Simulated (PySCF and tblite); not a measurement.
5 regioisomers of C₅H₇B₂NO₅:

```csv
isomer,SMILES
A,[O-:1][n+:2]1[cH:3][cH:4][c:5]([B:6]([OH:7])[OH:8])[cH:9][c:10]1[B:11]([OH:12])[OH:13]
B,[O-:1][n+:2]1[c:3]([B:4]([OH:5])[OH:6])[cH:7][cH:8][cH:9][c:10]1[B:11]([OH:12])[OH:13]
C,[O-:1][n+:2]1[cH:3][c:4]([B:5]([OH:6])[OH:7])[cH:8][cH:9][c:10]1[B:11]([OH:12])[OH:13]
D,[O-:1][n+:2]1[cH:3][c:4]([B:5]([OH:6])[OH:7])[cH:8][c:9]([B:10]([OH:11])[OH:12])[cH:13]1
E,[O-:1][n+:2]1[cH:3][cH:4][cH:5][c:6]([B:7]([OH:8])[OH:9])[c:10]1[B:11]([OH:12])[OH:13]
```

Protocol: conformer search, at most 4 conformers an isomer, GFN2-xTB geometries, energies PBE0/6-31G* (D3(BJ) added where defined), GIAO shieldings PBE0/6-31G*, weights at 298.15 K with GFN2-xTB thermal terms. Programs: PySCF with density fitting and tblite.

Q: What shifts does each isomer give (ppm)?

A: 
A: ¹H (against TMS): 8.59 (H9, 1H), 8.07 (H3, 1H), 7.92 (H4, 1H). ¹³C (against TMS): 136.0 (C9), 135.7 (C10), 130.5 (C3), 128.7 (C4), 120.6 (C5). ¹¹B (against BF3·OEt2): 21.3 (B11), 21.2 (B6). ¹⁵N (against NH3): 300.1 (N2).

B: ¹H (against TMS): 8.10 (H7/H9, 2H), 7.15 (H8, 1H). ¹³C (against TMS): 136.8 (C3/C10), 130.5 (C7/C9), 118.2 (C8). ¹¹B (against BF3·OEt2): 21.1 (B4/B11). ¹⁵N (against NH3): 298.6 (N2).

C: ¹H (against TMS): 8.59 (H3, 1H), 7.94 (H9, 1H), 7.56 (H8, 1H). ¹³C (against TMS): 138.7 (C10), 137.2 (C3), 127.7 (C9), 126.6 (C4), 122.6 (C8). ¹¹B (against BF3·OEt2): 21.4 (B5), 21.3 (B11). ¹⁵N (against NH3): 294.5 (N2).

D: ¹H (against TMS): 8.33 (H3/H13, 2H), 7.56 (H8, 1H). ¹³C (against TMS): 138.8 (C3/C13), 125.4 (C4/C9), 124.5 (C8). ¹¹B (against BF3·OEt2): 21.9 (B5/B10). ¹⁵N (against NH3): 292.2 (N2).

E: ¹H (against TMS): 8.04 (H3, 1H), 7.23 (H4, 1H), 6.98 (H5, 1H). ¹³C (against TMS): 139.3 (C6), 137.7 (C10), 130.8 (C3), 121.7 (C4), 118.8 (C5). ¹¹B (against BF3·OEt2): 23.0 (B7), 21.3 (B11). ¹⁵N (against NH3): 295.4 (N2). H not on carbon is left out.

H on N, O and S are left out: they exchange, and hydrogen bonds move them by several ppm. Unscaled ¹⁵N shifts at such levels can be off by tens of ppm; differences between conformers or isomers are more reliable. Shifts are unscaled: against experiment ¹³C can be off by 15 ppm or more and ¹H by 0.8 ppm. The search found a single conformer for at least one isomer; other rotamers may be missing.


¹⁵N shifts are against a computed isolated NH3 molecule, about 20 ppm from the liquid.

Run time: the run behind this (20 atoms in its input) took 6.7 min on one thread of Arm Neoverse V1, with a peak memory of 0.99 GiB. The host was shared with other jobs.
